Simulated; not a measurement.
Values are calculated unless marked as measured or tabulated.
Cf67+, 31 electrons, occupied as [Ar] 3d10 4s2 4p1.

Level of theory: scalar-relativistic Kohn-Sham, PBEsol, spin-polarised, spherical densities, finite nucleus; open shells are filled with parallel spins first (spin-orbit coupling, left out, can overturn this in heavy ions); Fermi nuclear charge, rms radius 5.84 fm (estimated from 0.836 A^(1/3) + 0.57 fm) (a radial shooting solver on a logarithmic mesh with Libxc functionals).

Energy parts (eV):
part                       energy
total                  -785010.90
kinetic                 969678.63
electron-nucleus      -1862794.34
Hartree                 117597.21
exchange-correlation     -9492.40

Orbitals (lengths in bohr, moments of r in powers of bohr; <r^-3> diverges for s and p1/2; r(max) is where P^2 peaks):
\begin{tabular}{lrrrr}
orbital & occ. & eigenvalue (eV) & <r^-3> & r(max) \\ \hline
1s up & 1 & -139837.8 & - & 0.007214 \\
1s down & 1 & -139836.0 & - & 0.007214 \\
2s up & 1 & -30281.61 & - & 0.04367 \\
2s down & 1 & -30280.59 & - & 0.04367 \\
2p up & 3 & -25391.57 & 62740 & 0.03801 \\
2p down & 3 & -25390.12 & 62740 & 0.03801 \\
3s up & 1 & -10788.75 & - & 0.1231 \\
3s down & 1 & -10787.16 & - & 0.1231 \\
3p up & 3 & -9431.403 & 16350 & 0.1269 \\
3p down & 3 & -9429.566 & 16350 & 0.1269 \\
3d up & 5 & -8415.512 & 1722 & 0.1035 \\
3d down & 5 & -8413.851 & 1722 & 0.1035 \\
4s up & 1 & -5339.813 & - & 0.2585 \\
4s down & 1 & -5330.579 & - & 0.2583 \\
4p up & 1 & -4828.452 & 5951 & 0.2729 \\
4p down & 0 & -4819.031 & 5956 & 0.2727 \\
\end{tabular}

The highest occupied level is 4p up at -4828.5 eV. Spin moment in Bohr magnetons: 1. The density falls to 0.001 e/bohr^3 at r = 0.68 bohr. Summed over all electrons, <r^2> = 0.6104 bohr^2, which gives a Langevin (diamagnetic) susceptibility term of -0.483 x 10^-6 cm^3/mol. The spin density at the nucleus is -167.8 e/bohr^3 (1s -88.7, 2s 26.3, 3s -2.5, 4s -103.0). For comparison, the ionisation energy in NIST's Atomic Spectra Database is 5190 eV (theoretical). In exact Kohn-Sham theory the highest level is minus the ionisation energy, but local and semilocal functionals leave it too shallow, through self-interaction and a potential that decays too fast; potentials with the right tail come closer.

The run behind this needed 0.16 s on one thread (processor not recorded).
